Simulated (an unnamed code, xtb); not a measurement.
One start relaxed at several levels (xtb for GFN2-xTB, else the unnamed code in def2-TZVP; the unnamed code runs restricted): GeC(CH3)2, start arrangement: cis-bent.

```xyz
10

Ge    -0.2017    -1.6150     0.3310
C      0.4040    -0.3311     1.6824
C     -0.5945    -1.0025    -1.4962
H     -0.4192     0.0715    -1.5669
H      0.0563    -1.5226    -2.2035
H     -1.6395    -1.2150    -1.7357
C      0.5690     1.1396     1.3135
H      0.9109     1.6986     2.1851
H      1.3053     1.2344     0.5113
H     -0.3905     1.5421     0.9790
```
Charge 0, spin multiplicity 1.

The start has about Cs symmetry, which a relaxation tends to keep; saddle points are then followed down their imaginary modes, and whether a run stops on one can hang on numerical noise. Bonds are judged by distance (1.2 times the sum of covalent radii, 1.32 for bridging hydrogen, 1.5 where pieces are held stiffly; atoms across a flat four-ring of two O, N, S or halogen bridges, and doubly bridged s-block atoms, are not joined).

```
level                       first stationary point  lowering from it (kcal/mol)                                                                                                final structure  point group  C–C bonds (Å)  C–Ge bonds (Å)   C–H bonds (Å)  lowest mode (cm⁻¹)  rough cost (core-s, shared machine)
-------------------  -----------------------------  ---------------------------  -------------------------------------------------------------------------------------------------------------  -----------  -------------  --------------  --------------  ------------------  -----------------------------------
GFN2-xTB             first-order saddle, 177i cm⁻¹                          1.8  three-dimensional, 9 bonds (1 C with 3 neighbours, 2 C with 4 neighbours, 1 Ge with 1 neighbour) C[C](C)=[Ge]          C2v          1.508           1.827  1.091 to 1.092                 132                                    -
B3LYP (VWN5)-D3(BJ)                        minimum                          0.0  three-dimensional, 9 bonds (1 C with 3 neighbours, 2 C with 4 neighbours, 1 Ge with 1 neighbour) C[C](C)=[Ge]          C2v          1.504           1.819  1.094 to 1.097                 112                                  400
```

The multiplicity was held at 1; other spin states were not compared, and one may lie lower.
